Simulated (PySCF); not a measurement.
First SCF of a structure search on singlet HLrO, at a hand-made bent geometry. PySCF input:

```python
from pyscf import gto, scf, dft
mol = gto.M(atom='''
Lr     0.000000     0.000000     0.000000
O     -1.621900     0.000000     1.135700
H      1.581000     0.000000     1.107000''',
    basis={'Lr': 'Stuttgart RSC 1997', 'O': 'def2-TZVP', 'H': 'def2-TZVP'},
    ecp={'Lr': 'Stuttgart RSC 1997'},
    charge=0, spin=0)
mf = dft.RKS(mol, xc='PBE0')
mf.grids.atom_grid = (50, 194)
aux = {'Lr': 'AutoAux', 'O': 'def2-universal-JKFIT', 'H': 'def2-universal-JKFIT'}  # AutoAux: made from the orbital basis by basis_set_exchange (get_aux=1)
mf = mf.density_fit(auxbasis=aux)
mf.conv_tol = 1e-08
mf.diis_space = 10
mf.max_cycle = 60
mf.verbose = 4
# dm0: spherical densities of the free atoms in this basis, scaled to the electron count
mf.kernel(dm0)
```

Excerpt of the output (cycles and frontier levels):

```
init E= -1083.98825598674
  HOMO = -0.36902360344402  LUMO = -0.18110174921437  gap/eV = 5.11361
cycle= 1 E= -1083.65350722384  delta_E= 0.335  |g|= 3.31  |ddm|=  2.9
  HOMO = -0.0363553080162865  LUMO = -0.0343548389817868  gap/eV = 0.05444
cycle= 2 E= -1073.10462048936  delta_E= 10.5  |g|= 9.15  |ddm|= 5.69
  HOMO = -0.280817951962451  LUMO = -0.119646077588555  gap/eV = 4.38571
cycle= 3 E= -1083.83488536404  delta_E= -10.7  |g|= 1.43  |ddm|= 5.01
  HOMO = -0.174812499994228  LUMO = -0.120874911800861  gap/eV = 1.46772
cycle= 4 E= -1084.06570298863  delta_E= -0.231  |g|= 1.25  |ddm|= 1.57
  HOMO = -0.27837587610113  LUMO = -0.100675864370707  gap/eV = 4.83546
cycle= 5 E= -1084.20759022651  delta_E= -0.142  |g|= 0.784  |ddm|= 1.14
  HOMO = -0.208205541304022  LUMO = -0.10648474366516  gap/eV = 2.76796
cycle= 6 E= -1084.29982573457  delta_E= -0.0922  |g|= 0.247  |ddm|= 0.648
  HOMO = -0.228004567362235  LUMO = -0.105585554558591  gap/eV = 3.33119
cycle= 7 E= -1084.31213828369  delta_E= -0.0123  |g|= 0.065  |ddm|= 0.153
  HOMO = -0.233008798223985  LUMO = -0.106082282115437  gap/eV = 3.45385
cycle= 8 E= -1084.31276321746  delta_E= -0.000625  |g|= 0.0146  |ddm|= 0.0442
  HOMO = -0.232019310148813  LUMO = -0.105800724219161  gap/eV = 3.43458
cycle= 9 E= -1084.31278358957  delta_E= -2.04e-05  |g|= 0.00319  |ddm|= 0.00984
  HOMO = -0.231619529908937  LUMO = -0.105750538063493  gap/eV = 3.42507
cycle= 10 E= -1084.31278561198  delta_E= -2.02e-06  |g|= 0.000662  |ddm|= 0.0026
  HOMO = -0.231529560304401  LUMO = -0.10571436128933  gap/eV = 3.42361
cycle= 11 E= -1084.31278574697  delta_E= -1.35e-07  |g|= 0.000254  |ddm|= 0.00111
  HOMO = -0.23150414410354  LUMO = -0.105726668647449  gap/eV = 3.42258
cycle= 12 E= -1084.31278576696  delta_E= -2e-08  |g|= 7.6e-05  |ddm|= 0.000313
  HOMO = -0.231503427337475  LUMO = -0.105723094192257  gap/eV = 3.42266
cycle= 13 E= -1084.31278576838  delta_E= -1.42e-09  |g|= 1.14e-05  |ddm|= 0.000152
  HOMO = -0.231499832167181  LUMO = -0.105722870964513  gap/eV = 3.42257
Extra cycle  E= -1084.31278576836  delta_E= 2.09e-11  |g|= 3.41e-05  |ddm|= 3.21e-05
converged SCF energy = -1084.31278576836
```

No lower solution of this spin was found from smeared starts or by a stability analysis within the restricted form, which does not test spin polarisation.

Spin–orbit coupling, left out here, can matter for elements this heavy.

The search for the lowest solution, 3 starts and the stability check together, took 23 s on 2 threads of a shared Arm Neoverse V2 host, with 124 basis functions; the process peaked at 0.48 GiB.
